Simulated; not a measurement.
Reactions of C$_{3}$H$_{8}$Mg (`C[CH2][Mg][CH3]`).

Calculated with an electronic-structure code (gas phase, PBE0-D4/def2-TZVP geometries, no zero-point term in ΔE). CCSD(T)/CBS is the MP2 limit (def2-TZVPP, def2-QZVPP) plus CCSD(T) − MP2 in def2-TZVPP, frozen cores. This one scheme is used for every species, atoms too. No spin–orbit coupling; open shells (•) take unrestricted orbitals. Spin–orbit coupling would lower the free atoms: a little for C. For Br, Mg outer-core shells are correlated without core-valence functions, so the limit isn't a true one: a few kJ/mol of doubt a bond, and 10 to 20 or more in all where bonds break to atoms. Scalar relativity is left out up to krypton. Each species was taken in one conformer, which may not be the lowest.

```json
{"reaction": "`C[CH2][Mg][CH3]` → 3 C• + 8 H• + Mg (atom)", "HF/CBS(def2) (eV)": "32.70", "CCSD(T)/CBS(def2) (eV)": "43.39"}
{"reaction": "`C[CH2][Mg][CH3]` + `CSCO` → `COCSC` + `C[CH2][MgH]`", "HF/CBS(def2) (eV)": "0.56", "CCSD(T)/CBS(def2) (eV)": "0.80"}
{"reaction": "`C[CH2][Mg][CH3]` + `SS` → `CCSS` + `[CH3][MgH]`", "HF/CBS(def2) (eV)": "-0.09", "CCSD(T)/CBS(def2) (eV)": "0.00"}
{"reaction": "`C[CH2][Mg][CH3]` + `FC(F)(F)Br` → `[CH3][Mg][Br]` + `CCC(F)(F)F`", "HF/CBS(def2) (eV)": "-3.85", "CCSD(T)/CBS(def2) (eV)": "-3.36"}
{"reaction": "`C[CH2][Mg][CH3]` + HCl → `[CH3][Mg][Cl]` + ethane", "HF/CBS(def2) (eV)": "-2.88", "CCSD(T)/CBS(def2) (eV)": "-2.51"}
{"reaction": "`C[CH2][Mg][CH3]` + H–F → `[CH3][Mg][F]` + ethane", "HF/CBS(def2) (eV)": "-2.56", "CCSD(T)/CBS(def2) (eV)": "-2.26"}
{"reaction": "`C[CH2][Mg][CH3]` + H₂ → `[CH3][MgH]` + ethane", "HF/CBS(def2) (eV)": "-0.92", "CCSD(T)/CBS(def2) (eV)": "-0.50"}
{"reaction": "`C[CH2][Mg][CH3]` + H₂ → `[CH3][Mg][CH3]` + CH₄", "HF/CBS(def2) (eV)": "-1.14", "CCSD(T)/CBS(def2) (eV)": "-0.96"}
{"reaction": "`C[CH2][Mg][CH3]` → `C[CH](C)[MgH]`", "HF/CBS(def2) (eV)": "0.36", "CCSD(T)/CBS(def2) (eV)": "0.48"}
{"reaction": "`C[CH2][Mg][CH3]` → `[CH3][Mg][CH3]` + `[CH2]` (triplet)", "HF/CBS(def2) (eV)": "2.74", "CCSD(T)/CBS(def2) (eV)": "4.26"}
```

Largest T1 diagnostic: 0.011, for `[CH2]` (triplet).

Wall times of runs on species here (2 to 13 atoms): PBE0-D4/def2-TZVPP single point (20 runs), 0.05 to 13 s each on 2 to 4 threads; CCSD(T)/def2-TZVPP single point (20 runs), 0.1 s to 4.4 min each on 2 to 4 threads, plus one NVIDIA H100 GPU for 2 of the runs; CCSD(T)/def2-QZVPP single point (12 runs), 0.15 s to 4.8 min each on 2 to 4 threads, plus one NVIDIA H100 GPU for 2 of the runs; PBE0-D4/def2-TZVP vibrational analysis (20 runs), 0.15 s to 5.2 min each on 2 to 4 threads, plus one NVIDIA H100 GPU for one of the runs. They ran on various AMD EPYC, Arm Neoverse and Intel Xeon processors (where recorded). Some hosts and some GPUs were shared with other jobs. The program was a development build.
